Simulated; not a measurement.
## Nudged elastic band run: C$_{4}$H$_{12}$AlF

input.yaml

```yaml
crystal:
  periodic: [false, false, false]
  atoms:
    - { symbol: Al, position_ang: [-0.055209, 0.374816, -0.033377] }
    - { symbol: H, position_ang: [-0.210624, 0.843955, 1.492491] }
    - { symbol: C, position_ang: [1.71611, 0.580391, -0.902804] }
    - { symbol: H, position_ang: [1.797508, -0.153285, -1.716099] }
    - { symbol: H, position_ang: [1.722943, 1.555735, -1.411044] }
    - { symbol: C, position_ang: [2.948913, 0.478843, 0.007967] }
    - { symbol: H, position_ang: [3.884881, 0.619135, -0.540144] }
    - { symbol: H, position_ang: [2.925322, 1.229468, 0.803331] }
    - { symbol: H, position_ang: [3.010169, -0.499895, 0.495317] }
    - { symbol: C, position_ang: [-1.720848, 0.169547, -1.090258] }
    - { symbol: H, position_ang: [-2.438006, -0.410758, -0.494225] }
    - { symbol: H, position_ang: [-2.176772, 1.167166, -1.165659] }
    - { symbol: C, position_ang: [-1.604754, -0.440063, -2.495256] }
    - { symbol: H, position_ang: [-2.571526, -0.498494, -3.003307] }
    - { symbol: H, position_ang: [-0.940388, 0.14701, -3.135215] }
    - { symbol: H, position_ang: [-1.198904, -1.45566, -2.464333] }
    - { symbol: F, position_ang: [0.190513, -1.675938, 0.706238] }
    - { symbol: H, position_ang: [0.16977, -1.703672, 1.615574] }
basis:
  gaussian: { orbitals: def2-SVP }
hamiltonian:
  xc: hf
neb:
  order_check: false
  images: 7
  f_tol: 0.05
  max_iterations: 60
  spring: 50.0
  final_atoms:
    - { symbol: Al, position_ang: [0.15214203, -0.61876608, -0.41528505] }
    - { symbol: H, position_ang: [-0.44727393, 1.43101019, 2.82788549] }
    - { symbol: C, position_ang: [1.82387569, 0.15101363, -1.10658787] }
    - { symbol: H, position_ang: [2.11129613, -0.44453369, -1.9850077] }
    - { symbol: H, position_ang: [1.59509929, 1.14264225, -1.51954491] }
    - { symbol: C, position_ang: [3.0102842, 0.24603689, -0.13642537] }
    - { symbol: H, position_ang: [3.89706541, 0.66357119, -0.62004105] }
    - { symbol: H, position_ang: [2.77887253, 0.88236999, 0.72160328] }
    - { symbol: H, position_ang: [3.28565847, -0.73349281, 0.26153575] }
    - { symbol: C, position_ang: [-1.58877372, -0.65376379, -1.32690839] }
    - { symbol: H, position_ang: [-1.87106357, -1.70771172, -1.44760735] }
    - { symbol: H, position_ang: [-2.33316304, -0.25457428, -0.62645901] }
    - { symbol: C, position_ang: [-1.69764111, 0.07139225, -2.67564272] }
    - { symbol: H, position_ang: [-2.69978953, -0.01212623, -3.10306513] }
    - { symbol: H, position_ang: [-1.47723387, 1.13789066, -2.58201068] }
    - { symbol: H, position_ang: [-0.99966503, -0.33378648, -3.41277133] }
    - { symbol: F, position_ang: [0.20489145, -1.34435482, 1.08269094] }
    - { symbol: H, position_ang: [-0.29548338, 0.70548386, 2.7328381] }
  initial_path:
    images:
      - { positions_ang: [[-0.055209, 0.374816, -0.033377], [-0.210624, 0.843955, 1.492491], [1.71611, 0.580391, -0.902804], [1.797508, -0.153285, -1.716099], [1.722943, 1.555735, -1.411044], [2.948913, 0.478843, 0.007967], [3.884881, 0.619135, -0.540144], [2.925322, 1.229468, 0.803331], [3.010169, -0.499895, 0.495317], [-1.720848, 0.169547, -1.090258], [-2.438006, -0.410758, -0.494225], [-2.176772, 1.167166, -1.165659], [-1.604754, -0.440063, -2.495256], [-2.571526, -0.498494, -3.003307], [-0.940388, 0.14701, -3.135215], [-1.198904, -1.45566, -2.464333], [0.190513, -1.675938, 0.706238], [0.16977, -1.703672, 1.615574]] }
      - { positions_ang: [[-0.0427212, 0.28311873, -0.02553688], [-0.16266052, 0.63988125, 1.59632694], [1.71399903, 0.43418664, -0.92081455], [1.85737039, -0.37815614, -1.57006246], [1.68691089, 1.29022269, -1.54787162], [2.90087579, 0.54396396, -0.03515135], [3.83351004, 0.49573227, -0.43024924], [2.94141367, 1.34856971, 0.43796518], [2.8497692, -0.1422735, 0.58587797], [-1.71669725, 0.12721786, -1.06745187], [-2.39535189, -0.53984324, -0.56173551], [-2.20991028, 1.09633626, -1.05098778], [-1.5579128, -0.31652174, -2.4941355], [-2.51129628, -0.43139197, -3.01601955], [-0.98398484, 0.38126368, -3.0446467], [-1.04847618, -1.25482867, -2.53228203], [0.16058189, -1.72498727, 0.69102806], [0.13367835, -1.52418952, 1.65494391]] }
      - { positions_ang: [[-0.0302334, 0.19142146, -0.01769676], [-0.11469703, 0.43580749, 1.70016288], [1.71188805, 0.28798228, -0.93882511], [1.91723278, -0.60302728, -1.42402593], [1.65087879, 1.02471038, -1.68469924], [2.85283858, 0.60908493, -0.0782697], [3.78213909, 0.37232954, -0.32035447], [2.95750534, 1.46767142, 0.07259937], [2.68936939, 0.215348, 0.67643893], [-1.71254649, 0.08488873, -1.04464573], [-2.35269778, -0.66892848, -0.62924602], [-2.24304856, 1.02550652, -0.93631657], [-1.51107161, -0.19298049, -2.493015], [-2.45106657, -0.36428994, -3.02873211], [-1.02758169, 0.61551736, -2.95407841], [-0.89804837, -1.05399734, -2.60023106], [0.13065079, -1.77403654, 0.67581812], [0.09758669, -1.34470704, 1.69431382]] }
      - { positions_ang: [[-0.0177456, 0.09972419, -0.00985665], [-0.06673355, 0.23173374, 1.80399882], [1.70977708, 0.14177792, -0.95683566], [1.97709517, -0.82789842, -1.27798939], [1.61484668, 0.75919807, -1.82152687], [2.80480137, 0.67420589, -0.12138806], [3.73076813, 0.24892681, -0.21045971], [2.97359702, 1.58677312, -0.29276645], [2.52896959, 0.5729695, 0.7669999], [-1.70839574, 0.04255959, -1.0218396], [-2.31004367, -0.79801371, -0.69675653], [-2.27618683, 0.95467679, -0.82164535], [-1.46423041, -0.06943923, -2.4918945], [-2.39083685, -0.2971879, -3.04144466], [-1.07117853, 0.84977104, -2.86351011], [-0.74762055, -0.85316601, -2.66818008], [0.10071968, -1.82308581, 0.66060817], [0.06149504, -1.16522457, 1.73368372]] }
      - { positions_ang: [[-0.0052578, 0.00802692, -0.00201653], [-0.01877006, 0.02765999, 1.90783476], [1.70766611, -0.00442645, -0.97484621], [2.03695755, -1.05276956, -1.13195286], [1.57881457, 0.49368576, -1.95835449], [2.75676416, 0.73932685, -0.16450641], [3.67939717, 0.12552408, -0.10056494], [2.98968869, 1.70587483, -0.65813226], [2.36856978, 0.930591, 0.85756087], [-1.70424499, 0.00023046, -0.99903347], [-2.26738957, -0.92709895, -0.76426704], [-2.30932511, 0.88384705, -0.70697414], [-1.41738922, 0.05410202, -2.49077401], [-2.33060713, -0.23008587, -3.05415722], [-1.11477538, 1.08402472, -2.77294181], [-0.59719274, -0.65233468, -2.73612911], [0.07078857, -1.87213508, 0.64539823], [0.02540338, -0.98574209, 1.77305363]] }
      - { positions_ang: [[0.03409215, -0.14867133, -0.10533366], [-0.12589603, 0.37849754, 2.13784744], [1.7367185, 0.03443357, -1.00778163], [2.0555422, -0.90071059, -1.34521657], [1.58288575, 0.65592488, -1.84865209], [2.82014417, 0.61600436, -0.15748615], [3.73381423, 0.26003586, -0.23043397], [2.93698465, 1.49999862, -0.31319838], [2.59784196, 0.51457005, 0.70855459], [-1.67537717, -0.1632681, -1.0810022], [-2.16830807, -1.12225214, -0.93510212], [-2.3152846, 0.59924172, -0.68684535], [-1.48745219, 0.05842458, -2.53699118], [-2.42290273, -0.17559596, -3.06638419], [-1.20539, 1.09749121, -2.72520903], [-0.69781081, -0.57269763, -2.90528967], [0.10431429, -1.74019002, 0.75472141], [-0.05481831, -0.5629356, 2.01299975]] }
      - { positions_ang: [[0.07344211, -0.30536958, -0.20865079], [-0.233022, 0.72933509, 2.36786013], [1.7657709, 0.07329359, -1.04071704], [2.07412684, -0.74865163, -1.55848028], [1.58695693, 0.818164, -1.7389497], [2.88352418, 0.49268187, -0.15046589], [3.78823129, 0.39454763, -0.360303], [2.88428061, 1.29412241, 0.03173551], [2.82711413, 0.09854909, 0.55954831], [-1.64650935, -0.32676667, -1.16297093], [-2.06922657, -1.31740533, -1.10593719], [-2.32124408, 0.31463638, -0.66671657], [-1.55751516, 0.06274714, -2.58320836], [-2.51519833, -0.12110605, -3.07861117], [-1.29600462, 1.11095769, -2.67747625], [-0.79842889, -0.49306058, -3.07445022], [0.13784001, -1.60824495, 0.86404458], [-0.13504, -0.14012912, 2.25294587]] }
      - { positions_ang: [[0.11279207, -0.46206783, -0.31196792], [-0.34014796, 1.08017264, 2.59787281], [1.79482329, 0.11215361, -1.07365245], [2.09271148, -0.59659266, -1.77174399], [1.59102811, 0.98040313, -1.62924731], [2.94690419, 0.36935938, -0.14344563], [3.84264835, 0.52905941, -0.49017202], [2.83157657, 1.0882462, 0.3766694], [3.0563863, -0.31747186, 0.41054203], [-1.61764154, -0.49026523, -1.24493966], [-1.97014507, -1.51255853, -1.27677227], [-2.32720356, 0.03003105, -0.64658779], [-1.62757814, 0.0670697, -2.62942554], [-2.60749393, -0.06661614, -3.09083815], [-1.38661925, 1.12442417, -2.62974347], [-0.89904696, -0.41342353, -3.24361078], [0.17136573, -1.47629989, 0.97336776], [-0.21526169, 0.28267737, 2.49289198]] }
      - { positions_ang: [[0.15214203, -0.61876608, -0.41528505], [-0.44727393, 1.43101019, 2.82788549], [1.82387569, 0.15101363, -1.10658787], [2.11129613, -0.44453369, -1.9850077], [1.59509929, 1.14264225, -1.51954491], [3.0102842, 0.24603689, -0.13642537], [3.89706541, 0.66357119, -0.62004105], [2.77887253, 0.88236999, 0.72160328], [3.28565847, -0.73349281, 0.26153575], [-1.58877372, -0.65376379, -1.32690839], [-1.87106357, -1.70771172, -1.44760735], [-2.33316304, -0.25457428, -0.62645901], [-1.69764111, 0.07139225, -2.67564272], [-2.69978953, -0.01212623, -3.10306513], [-1.47723387, 1.13789066, -2.58201068], [-0.99966503, -0.33378648, -3.41277133], [0.20489145, -1.34435482, 1.08269094], [-0.29548338, 0.70548386, 2.7328381]] }
```

Command:

```bash
$ dft run input.yaml --threads 4 --pin off --max-ram 5120MiB --backend cpu --events-out ev --progress --plain --runs-dir out
```

Output, in part (warnings, iteration lines, the closing report on the highest movable image, with atoms numbered from 0):

```
NEB end point (image 0): max|allowed force component| = 2.731e-2 eV/Å (the criterion of neb.relax_end_points is 1.000e-2)
NEB end point (image 8): max|allowed force component| = 2.094e-2 eV/Å (the criterion of neb.relax_end_points is 1.000e-2)
NEB iter   1: max|band force component| = 2.163e1 eV/Å  barrier→ = 5.4382 eV  barrier← = 6.7998 eV  Δτ_max = 0.2000 Å  (308 SCF iters)
NEB iter   2: max|band force component| = 4.929e0 eV/Å  barrier→ = 0.7965 eV  barrier← = 2.1581 eV  Δτ_max = 0.2000 Å  (223 SCF iters)
NEB iter   3: max|band force component| = 2.788e0 eV/Å  barrier→ = 0.6232 eV  barrier← = 1.9848 eV  Δτ_max = 0.2000 Å  (214 SCF iters)
NEB iter   4: max|band force component| = 3.413e0 eV/Å  barrier→ = 0.5359 eV  barrier← = 1.8975 eV  Δτ_max = 0.1004 Å  (212 SCF iters)
NEB iter   5: max|band force component| = 7.110e-1 eV/Å  barrier→ = 0.5311 eV  barrier← = 1.8928 eV  Δτ_max = 0.1997 Å  (214 SCF iters)
NEB iter   6: max|band force component| = 6.396e-1 eV/Å  barrier→ = 0.4915 eV  barrier← = 1.8531 eV  Δτ_max = 0.1982 Å  (211 SCF iters)
NEB iter   7: max|band force component| = 3.082e-1 eV/Å  barrier→ = 0.4611 eV  barrier← = 1.8227 eV  CI = image 3  Δτ_max = 0.2000 Å  (214 SCF iters)
NEB iter   8: max|band force component| = 2.931e-1 eV/Å  barrier→ = 0.4438 eV  barrier← = 1.8054 eV  CI = image 3  Δτ_max = 0.2000 Å  (214 SCF iters)
NEB iter   9: max|band force component| = 2.888e0 eV/Å  barrier→ = 0.4403 eV  barrier← = 1.8019 eV  CI = image 3  Δτ_max = 0.1005 Å  (209 SCF iters)
NEB iter  10: max|band force component| = 2.368e-1 eV/Å  barrier→ = 0.4377 eV  barrier← = 1.7993 eV  CI = image 3  Δτ_max = 0.2000 Å  (209 SCF iters)
NEB iter  11: max|band force component| = 4.127e-1 eV/Å  barrier→ = 0.4347 eV  barrier← = 1.7964 eV  CI = image 3  Δτ_max = 0.1005 Å  (212 SCF iters)
NEB iter  12: max|band force component| = 4.009e-1 eV/Å  barrier→ = 0.4315 eV  barrier← = 1.7931 eV  CI = image 3  Δτ_max = 0.1005 Å  (217 SCF iters)
NEB iter  13: max|band force component| = 1.049e-1 eV/Å  barrier→ = 0.4300 eV  barrier← = 1.7917 eV  CI = image 3  Δτ_max = 0.1640 Å  (216 SCF iters)
NEB iter  14: max|band force component| = 2.792e-1 eV/Å  barrier→ = 0.4360 eV  barrier← = 1.7976 eV  CI = image 3  Δτ_max = 0.0825 Å  (216 SCF iters)
NEB iter  15: max|band force component| = 8.002e-2 eV/Å  barrier→ = 0.4248 eV  barrier← = 1.7864 eV  CI = image 3  Δτ_max = 0.1028 Å  (216 SCF iters)
NEB iter  16: max|band force component| = 5.398e-2 eV/Å  barrier→ = 0.4239 eV  barrier← = 1.7855 eV  CI = image 3  Δτ_max = 0.0929 Å  (218 SCF iters)
NEB iter  17: max|band force component| = 5.068e-2 eV/Å  barrier→ = 0.4232 eV  barrier← = 1.7848 eV  CI = image 3  Δτ_max = 0.1438 Å  (220 SCF iters)
NEB iter  18: max|band force component| = 3.298e-1 eV/Å  barrier→ = 0.4226 eV  barrier← = 1.7842 eV  CI = image 3  Δτ_max = 0.0719 Å  (216 SCF iters)
NEB iter  19: max|band force component| = 1.057e-1 eV/Å  barrier→ = 0.4221 eV  barrier← = 1.7838 eV  CI = image 3  Δτ_max = 0.1290 Å  (221 SCF iters)
NEB iter  20: max|band force component| = 3.304e-1 eV/Å  barrier→ = 0.4218 eV  barrier← = 1.7834 eV  CI = image 3  Δτ_max = 0.0640 Å  (218 SCF iters)
NEB iter  21: max|band force component| = 9.778e-2 eV/Å  barrier→ = 0.4216 eV  barrier← = 1.7832 eV  CI = image 3  Δτ_max = 0.0782 Å  (219 SCF iters)
NEB iter  22: max|band force component| = 7.077e-2 eV/Å  barrier→ = 0.4214 eV  barrier← = 1.7831 eV  CI = image 3  Δτ_max = 0.0727 Å  (216 SCF iters)
NEB iter  23: max|band force component| = 5.968e-2 eV/Å  barrier→ = 0.4214 eV  barrier← = 1.7830 eV  CI = image 3  Δτ_max = 0.0696 Å  (220 SCF iters)
NEB iter  24: max|band force component| = 5.805e-2 eV/Å  barrier→ = 0.4217 eV  barrier← = 1.7833 eV  CI = image 3  Δτ_max = 0.0347 Å  (220 SCF iters)
NEB iter  25: max|band force component| = 1.681e-2 eV/Å  barrier→ = 0.4212 eV  barrier← = 1.7829 eV  CI = image 3  Δτ_max = 0.0000 Å  (447 SCF iters)
Total energy: -13592.89197657 eV, -499.5295665460 hartree
Atom 0 at     0.020800     0.033990    -0.167575 Å, force    -0.002004     0.003877    -0.002907 eV/Å
Atom 1 at    -0.180967     0.510331     1.502672 Å, force     0.002079     0.001604    -0.000269 eV/Å
Atom 2 at     1.792206     0.494029    -0.891461 Å, force    -0.003757    -0.000963     0.003910 eV/Å
Atom 3 at     1.976301    -0.151455    -1.760409 Å, force     0.001572     0.000249     0.000235 eV/Å
Atom 4 at     1.730430     1.507127    -1.310238 Å, force     0.001470    -0.000132     0.001257 eV/Å
Atom 5 at     2.982838     0.407742     0.074788 Å, force     0.001538     0.000781    -0.004574 eV/Å
Atom 6 at     3.924053     0.677321    -0.410891 Å, force     0.000761    -0.000672     0.001096 eV/Å
Atom 7 at     2.857646     1.078475     0.928726 Å, force    -0.001304     0.000083    -0.000797 eV/Å
Atom 8 at     3.104310    -0.601641     0.475532 Å, force    -0.001231     0.000148    -0.000362 eV/Å
Atom 9 at    -1.695824     0.044617    -1.132918 Å, force     0.001288    -0.000599    -0.001114 eV/Å
Atom 10 at    -2.416357    -0.549919    -0.558842 Å, force     0.000212     0.000287    -0.000018 eV/Å
Atom 11 at    -2.084892     1.070844    -1.092311 Å, force     0.000045     0.000251    -0.000644 eV/Å
Atom 12 at    -1.678770    -0.431681    -2.594160 Å, force    -0.000439     0.000152     0.000983 eV/Å
Atom 13 at    -2.668462    -0.373401    -3.054029 Å, force    -0.000137    -0.000142     0.000096 eV/Å
Atom 14 at    -1.003558     0.169616    -3.208497 Å, force     0.000213    -0.000288     0.000112 eV/Å
Atom 15 at    -1.348387    -1.470528    -2.678675 Å, force    -0.000067    -0.000214     0.000625 eV/Å
Atom 16 at     0.157767    -1.494051     0.983746 Å, force     0.003608    -0.002591    -0.001013 eV/Å
Atom 17 at    -0.020036    -0.593114     1.563740 Å, force    -0.003849    -0.001830     0.003383 eV/Å
Dipole moment:    -0.031242     0.103939    -0.026679 e Å
```

It converged. Neighbouring images differ by up to 1.7 eV, so the band resolves the path poorly. The order of the point at the top wasn't checked. Another band between the same ends, with other settings, climbed to 0.118 eV only, so this may not be the lowest route. The orbitals stay closed-shell, which can raise the energy where a bond breaks towards radicals; this wasn't checked here.

Final band (atoms are numbered from 1 in the order of the input):

```json
{"image": "0", "path coordinate (Å)": "0.00", "energy (eV)": "0.00", "Al1–H2 (Å)": "1.60", "F17–H18 (Å)": "0.91", "Al1–F17 (Å)": "2.19"}
{"image": "1", "path coordinate (Å)": "0.54", "energy (eV)": "0.01", "Al1–H2 (Å)": "1.61", "F17–H18 (Å)": "0.91", "Al1–F17 (Å)": "2.18"}
{"image": "2", "path coordinate (Å)": "1.08", "energy (eV)": "0.11", "Al1–H2 (Å)": "1.63", "F17–H18 (Å)": "0.92", "Al1–F17 (Å)": "2.13"}
{"image": "3", "path coordinate (Å)": "1.61", "energy (eV)": "0.42", "Al1–H2 (Å)": "1.75", "F17–H18 (Å)": "1.09", "Al1–F17 (Å)": "1.92"}
{"image": "4", "path coordinate (Å)": "2.63", "energy (eV)": "-1.26", "Al1–H2 (Å)": "2.33", "F17–H18 (Å)": "2.20", "Al1–F17 (Å)": "1.68"}
{"image": "5", "path coordinate (Å)": "3.65", "energy (eV)": "-1.34", "Al1–H2 (Å)": "2.88", "F17–H18 (Å)": "2.70", "Al1–F17 (Å)": "1.67"}
{"image": "6", "path coordinate (Å)": "4.67", "energy (eV)": "-1.35", "Al1–H2 (Å)": "3.14", "F17–H18 (Å)": "2.74", "Al1–F17 (Å)": "1.67"}
{"image": "7", "path coordinate (Å)": "5.69", "energy (eV)": "-1.36", "Al1–H2 (Å)": "3.42", "F17–H18 (Å)": "2.73", "Al1–F17 (Å)": "1.67"}
{"image": "8", "path coordinate (Å)": "6.70", "energy (eV)": "-1.36", "Al1–H2 (Å)": "3.88", "F17–H18 (Å)": "2.68", "Al1–F17 (Å)": "1.67"}
```

Run time: 3.4 min on 4 threads of Intel(R) Xeon(R) 6975P-C (Granite Rapids), with other jobs on the host, peak memory 0.44 GiB.
